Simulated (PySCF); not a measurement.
C2H4BFO2, SMILES [C@H]1(COB1F)O. Coordinates come from a PBE-D3(BJ)/def2-SVP optimisation. The structure was generated by enumeration; whether it is a known compound was not checked. The values are those of a single conformer.

Level of theory: PBE-D3(BJ)/def2-SVP (PySCF).

Harmonic wavenumbers (cm⁻¹): 143, 173, 240, 332, 441, 596, 626, 764, 861, 925, 986, 1080, 1121, 1130, 1152, 1238, 1297, 1373, 1420, 1494, 2984, 2995, 3061, 3719. Rotational constants (GHz): 5.289, 3.301, 2.180; symmetry number 1.

Question: Work out the zero-point energy and the ideal-gas rigid-rotor harmonic-oscillator thermochemistry at 298.15 K and 1 atm.

Answer: ZPE = ½ Σ hcν = ½ × 30150 cm⁻¹ = 43.10 kcal/mol. H − E(el) = 47.42 kcal/mol. Entropy in cal/(mol K): translation 39.40, rotation 26.54, vibration 10.87, total 76.80. G − E(el) = 24.52 kcal/mol. Cp = 22.33 cal/(mol K). Modes under 150 cm⁻¹ make the vibrational entropy uncertain.
